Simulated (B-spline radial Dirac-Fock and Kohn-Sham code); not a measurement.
# X-ray scattering factor of Tc⁺

System: Tc⁺ in the configuration [Kr] 4d4 5s1 5p1 (an excited configuration).

The run's input, task.json:

```json
{"items": [{
  "Z": 43,
  "q": 1,
  "cfg": [[1, 0, 2], [2, 0, 2], [2, 1, 6], [3, 0, 2], [3, 1, 6], [3, 2, 10], [4, 0, 2], [4, 1, 6], [4, 2, 4], [5, 0, 1], [5, 1, 1]],
  "A": 97,
  "rrms": 4.4112,
  "do": ["scatter"],
  "s": [0.0, 0.06, 0.07, 0.08, 0.1, 0.12, 0.15, 0.18, 0.21, 0.26, 0.31, 0.37, 0.44, 0.53, 0.64, 0.77, 0.93, 1.12, 1.34, 1.61, 1.94, 2.33, 2.8],
  "pz": [0, 0.1, 0.15, 0.21, 0.31, 0.45, 0.65, 0.94, 1.4, 2.0, 2.9, 4.2, 6.1, 8.9, 13.0, 19.0, 27.0, 40.0, 58.0, 84.0, 120.0],
  "hv_scatter": [5000, 8047.8, 20000, 30000, 50000, 100000, 500000, 1000000]
}]}
```

Launch: `python xray_run.py task.json out`

Method: Dirac-Fock orbitals of the configuration average with a finite nucleus. Computed with an atomic code on a B-spline grid. f₀ is the Fourier transform of the spherical electron density, S the Waller-Hartree incoherent function, and s = sin θ/λ.

| s (Å⁻¹) | f₀ | S |
| --- | --- | --- |
| 0 | 42.000 | 0.000 |
| 0.06 | 40.718 | 1.606 |
| 0.07 | 40.305 | 2.056 |
| 0.08 | 39.858 | 2.516 |
| 0.1 | 38.889 | 3.429 |
| 0.12 | 37.864 | 4.304 |
| 0.15 | 36.300 | 5.539 |
| 0.18 | 34.760 | 6.704 |
| 0.21 | 33.268 | 7.819 |
| 0.26 | 30.903 | 9.577 |
| 0.31 | 28.714 | 11.214 |
| 0.37 | 26.357 | 13.040 |
| 0.44 | 24.011 | 15.016 |
| 0.53 | 21.575 | 17.298 |
| 0.64 | 19.236 | 19.639 |
| 0.77 | 16.960 | 21.854 |
| 0.93 | 14.478 | 24.095 |
| 1.12 | 11.869 | 26.377 |
| 1.34 | 9.458 | 28.632 |
| 1.61 | 7.473 | 30.890 |
| 1.94 | 6.119 | 33.012 |
| 2.33 | 5.237 | 34.856 |
| 2.8 | 4.442 | 36.470 |

f₀ starts at the number of electrons, 42, and has fallen to half at s ≈ 0.56 Å⁻¹. The sum of ⟨r²⟩ over the electrons is 52.81 bohr².
